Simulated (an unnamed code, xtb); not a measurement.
## Isomers of CH9FSi3 in order of energy

4 gas-phase structures of CH9FSi3, from a drawn sample of its isomers (lower ones may exist). Each was relaxed with GFN2-xTB; where two conformers were screened, the lower at r2SCAN-D4/def2-SVP//GFN2-xTB is listed:

A. `C[Si@@H]([SiH3])[SiH2]F`, a singlet
B. `C[SiH2][SiH2][SiH2]F`, a singlet
C. `C[SiH2][Si@@H](F)[SiH3]`, a singlet
D. `C[Si](F)([SiH3])[SiH3]`, a singlet

Question: Estimate their order in r2SCAN-D4/def2-SVP//GFN2-xTB energy at these geometries, lowest first.

Answer: Calculated order at r2SCAN-D4/def2-SVP//GFN2-xTB: D (0.0), B (0.8), A (2.0), C (3.1) kcal/mol. Less than 1 kcal/mol parts D and B, so the order within that pair means little.

Energies above the lowest of each column, in kcal/mol; the last columns are at r2SCAN-D4/def2-SVP geometries:

```tsv
structure	GFN2-xTB	HF/STO-3G	r2SCAN-D4/def2-SVP//GFN2-xTB	r2SCAN-D4/def2-SVP	CCSD(T)/def2-SVP + ΔMP2/def2-TZVPP
D	2.2	0.0	0.0	0.6	0.3
B	0.0	1.5	0.8	0.0	0.0
A	0.5	2.4	2.0	1.6	1.0
C	1.5	1.7	3.1	3.4	2.4
```

CCSD(T)/def2-SVP + ΔMP2/def2-TZVPP has A and B and D within 1 kcal/mol of each other at the bottom, and every level picks one of them. CCSD(T)/def2-SVP + ΔMP2/def2-TZVPP orders those it was run on as B (0.0), D (0.3), A (1.0), C (2.4) kcal/mol. Less than 1 kcal/mol parts B and D; D and A, so the order within those pairs means little. Flexible structures stand in one conformer each, not always the lowest. ΔMP2 is the change of the MP2 energy from the smaller to the larger basis.

Over these structures GFN2-xTB departs from r2SCAN-D4/def2-SVP//GFN2-xTB by 1.3 kcal/mol on average once a common shift is removed. The r2SCAN-D4/def2-SVP//GFN2-xTB energy: about 2.2 s on a shared host (unnamed code, xtb 6.7.1).

Hardware for the timed runs behind this: 2 threads of Intel Xeon at 2.7 GHz. The machines were shared with other jobs. The unnamed code was a development build.
